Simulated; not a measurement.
Consider the cleavage of the Ga–B bond: `O[BH][GaH2]` + `N=CO` → `O/C=[N]/[GaH2]` + `BO`.

Program: an electronic-structure code. Geometries: PBE0-D4/def2-TZVP. ΔE: electronic, gas phase. CCSD(T)/CBS adds triple-zeta CCSD(T) − MP2 to the extrapolated MP2 energy (def2 sets, frozen cores). This one scheme is used for every species. Functionals use def2-TZVPP. B3LYP here is the variant with VWN-RPA as its local correlation; programs differ in this. HSE06 is defined as in plane-wave codes. For Ga outer-core shells are correlated without core-valence functions, which leaves a few kJ/mol of doubt a bond. Scalar relativity is left out up to krypton. Each species was taken in one conformer, which may not be the lowest.

`O[BH][GaH2]`:

Cartesian coordinates in Å:
```
O 0.549 0.802 -1.413
B 0.688 0.181 -0.217
Ga -1.024 -0.513 0.782
H 1.382 1.088 -1.801
H 1.803 0.049 0.233
H -1.811 0.368 1.830
H -1.588 -1.975 0.585
```

`N=CO`:

```xyz
6

N    -0.626   -0.136    0.816
C    -0.070    0.047   -0.298
O     1.259    0.078   -0.433
H    -1.637   -0.128    0.729
H    -0.556    0.200   -1.264
H     1.630   -0.061    0.450
```

`O/C=[N]/[GaH2]`:

```xyz
8

O    -1.746   -1.392   -0.598
C    -0.980   -0.625    0.204
N     0.041   -0.022   -0.168
Ga    1.436    1.068    0.226
H    -1.340   -1.364   -1.476
H    -1.408   -0.632    1.212
H     2.777    0.374    0.618
H     1.221    2.594   -0.019
```

`BO`:

Z-matrix (Å, degrees):
```
B
O 1 1.348
H 1 1.196 2 116.8
H 1 1.202 2 120.7 3 -180.0
H 2 0.961 1 113.5 3 180.0
```

```json
{"level": "revPBE-D4", "ΔE (kJ/mol)": "-55.0"}
{"level": "PBE-QIDH", "ΔE (kJ/mol)": "-63.2"}
{"level": "B3LYP", "ΔE (kJ/mol)": "-62.6"}
{"level": "HSE06", "ΔE (kJ/mol)": "-54.2"}
{"level": "BHLYP", "ΔE (kJ/mol)": "-65.2"}
{"level": "LC-ωPBE", "ΔE (kJ/mol)": "-56.5"}
{"level": "CCSD(T)/def2-SVP", "ΔE (kJ/mol)": "-75.2"}
{"level": "HF/def2-QZVPP", "ΔE (kJ/mol)": "-70.3"}
```

Problem. What does CCSD(T)/CBS give? (An estimate is asked.)

Solution. Computed: -62.7 kJ/mol. The listed levels differ from it by 7.7, -0.5, 0.1, 8.5, -2.5, 6.2, -12.5, -7.6 kJ/mol.

Problem. What do rigid-rotor, harmonic-oscillator terms from PBE0-D4/def2-TZVP frequencies (298.15 K, 1 bar) make of the CCSD(T)/CBS value? (Best estimate.)

Solution. The program gave: ΔZPE = -5.2 kJ/mol, ΔH = -66.9 kJ/mol, ΔS = -1 J/(mol·K), ΔG = -66.7 kJ/mol.

Largest T1 diagnostic among the species: 0.016.

At CCSD(T), def2-SVP lies −12.5 kJ/mol from the extrapolated value and def2-TZVPP −1.6 kJ/mol. Leaving LDA and LC-ωPBE aside and taking each functional with its dispersion term where it has one, the values, not all of them listed here, spread over 13.8 kJ/mol, from B2PLYP to PBE-D4. LDA lies −3.8 kJ/mol from PBE without D4.

CCSD(T)/CBS has its own doubt, a few kJ/mol and more with outer-core shells, so smaller differences from it don't rank the levels.

Wall times of runs on species here (5 to 8 atoms): revPBE-D4/def2-TZVPP single point (4 runs), 0.55 to 4.1 s each; PBE0-D4/def2-TZVPP single point (4 runs), 0.65 to 7.5 s each; CCSD(T)/def2-SVP single point (4 runs), 0.3 to 12 s each; CCSD(T)/def2-TZVPP single point (4 runs), 2.5 to 74 s each; MP2/def2-QZVPP single point (2 runs), 8.5 to 54 s each; CCSD(T)/def2-QZVPP single point (2 runs), 37 s to 9.2 min each. They ran on 2 threads of various AMD EPYC, Arm Neoverse and Intel Xeon processors (where recorded). Some hosts were shared, and the program was a development build.
